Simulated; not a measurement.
Values are calculated unless marked as measured or tabulated.
Species: neutral darmstadtium. Configuration: [Rn] 5f14 6d9 7s1 (a chosen configuration; the ground configuration is not known).

Code: a radial shooting solver on a logarithmic mesh with Libxc functionals. Model: Dirac Kohn-Sham, PBE, spin-unpolarised, spherical densities, finite nucleus; open shells are shared between the two j in proportion to 2j + 1; Fermi nuclear charge, rms radius 6.05 fm (estimated from 0.836 A^(1/3) + 0.57 fm).

Energy parts (hartree):
total: -45061.9090
kinetic: 63027.0026
electron-nucleus: -123601.9132
Hartree: 16190.6063
exchange-correlation: -677.6046

Orbitals (lengths in bohr, moments of r in powers of bohr; r(90%) holds 90 % of the orbital's charge):
orbital  occ.  eigenvalue (hartree)  r(90%)  small-component weight
1s1/2       2             -6695.405  0.0193                1.96e-01
2s1/2       2             -1347.929  0.0673                4.83e-02
2p1/2       2             -1312.741  0.0569                4.89e-02
2p3/2       4             -953.1722  0.0743                3.74e-02
3s1/2       2             -358.9667   0.164                1.69e-02
3p1/2       2             -341.6903   0.156                1.70e-02
3p3/2       4             -255.1461   0.188                1.36e-02
3d3/2       4             -227.8868   0.167                1.35e-02
3d5/2       6             -212.7517   0.175                1.28e-02
4s1/2       2             -101.1699   0.340                6.56e-03
4p1/2       2             -92.74191   0.338                6.49e-03
4p3/2       4             -68.27970   0.396                5.17e-03
4d3/2       4             -55.10239   0.394                4.94e-03
4d5/2       6             -51.07283   0.409                4.67e-03
4f5/2       6             -33.75839   0.393                4.31e-03
4f7/2       8             -32.58242   0.400                4.20e-03
5s1/2       2             -25.51026   0.663                2.45e-03
5p1/2       2             -21.78369   0.680                2.34e-03
5p3/2       4             -14.90037   0.799                1.81e-03
5d3/2       4              -9.45741   0.865                1.57e-03
5d5/2       6              -8.47223   0.903                1.46e-03
6s1/2       2              -4.30102    1.38                6.96e-04
6p1/2       2              -3.00625    1.50                6.02e-04
5f5/2       6              -2.12838    1.13                1.02e-03
5f7/2       8              -1.93155    1.16                9.82e-04
6p3/2       4              -1.66572    1.86                3.97e-04
7s1/2       1              -0.29503    3.93                8.88e-05
6d3/2     3.6              -0.26835    2.83                1.99e-04
6d5/2     5.4              -0.17985    3.18                1.64e-04
7p1/2       0              -0.08516    5.72                4.36e-05

The highest occupied level is 6d5/2 at -4.894 eV. Summed over all electrons, <r^2> = 80.18 bohr^2, which gives a Langevin (diamagnetic) susceptibility term of -63.5 x 10^-6 cm^3/mol. The density falls to 0.001 e/bohr^3 at r = 4.46 bohr.

The calculation behind this took 0.22 s on one thread (processor not recorded).
